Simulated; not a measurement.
Species: platinum atom, Pt, charge 0, multiplicity 3.

Wanted: singlet-triplet gap (E(singlet) - E(triplet); the singlet is one closed-shell determinant, which may describe it poorly; each state is the SCF solution reached for its spin; for the singlet the Hartree-Fock reference is unstable and T1 is 0.005), in kcal/mol. Correlated levels leave the core frozen unless marked. UHF or UKS for open shells. No spin-orbit coupling. The frozen core is the preceding noble-gas configuration, with the filled d and f shells of earlier blocks. In def2 rows, elements after Kr have scalar-relativistic effective core potentials. CBS(X,Y): correlation extrapolated as X^-3; Hartree-Fock from the larger set.

```csv
level,program,singlet-triplet gap (kcal/mol)
SVWN5/def2-TZVPD,unnamed code,9.0
PBE/def2-TZVPD,unnamed code,[?]
BHLYP/def2-TZVPD,unnamed code,11.6
CAM-B3LYP/def2-TZVPD,unnamed code,[?]
wB97M-V/def2-TZVPD,unnamed code,4.3
wB97X-V/def2-TZVPD,unnamed code,5.5
B2PLYP/def2-TZVPD,unnamed code,9.4
CCSD/def2-SVPD,unnamed code,[?]
CCSD/def2-QZVPPD,unnamed code,10.4
"CCSD(T)/CBS(def2-TZVPPD,def2-QZVPPD)",unnamed code,7.5
```

Problem. Fill in the missing entries.

Solution. 
- PBE/def2-TZVPD, singlet-triplet gap (kcal/mol): 10.7
- CAM-B3LYP/def2-TZVPD, singlet-triplet gap (kcal/mol): 9.9
- CCSD/def2-SVPD, singlet-triplet gap (kcal/mol): 13.1

The program is an electronic-structure code.
